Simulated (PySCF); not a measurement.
**Levels of Es(80+) from EOM-EA-GCCSD**

Reference: closed-shell Es(81+), [Ar]; one electron is added. Calculated with PySCF 2.14, two-component X2C-1e with screened spin-orbit coupling, an uncontracted even-tempered set (17 s from 12 bohr⁻², ratio 2.6; 15 p from 15 bohr⁻², ratio 2.6; 5 d from 16 bohr⁻², ratio 2.8; 3 f from 230 bohr⁻², ratio 2.8); frozen [Ne]; the 60 highest virtual spinors dropped; of the others 54 kept and the rest restored at second order. No Breit or QED terms. Binding energies in eV.

```json
{"level": "3d3/2", "Koopmans": "11001.8", "second order": "11003.4", "EOM-CCSD": "11003.2"}
{"level": "3d5/2", "Koopmans": "10709.6", "second order": "10710.7", "EOM-CCSD": "10710.4"}
```

For comparison, the ionisation energy of Es(80+) is 11010 ± 150 eV (theoretical estimate listed by NIST; NIST Atomic Spectra Database, ionization energies).

Only part of the computed levels is shown.
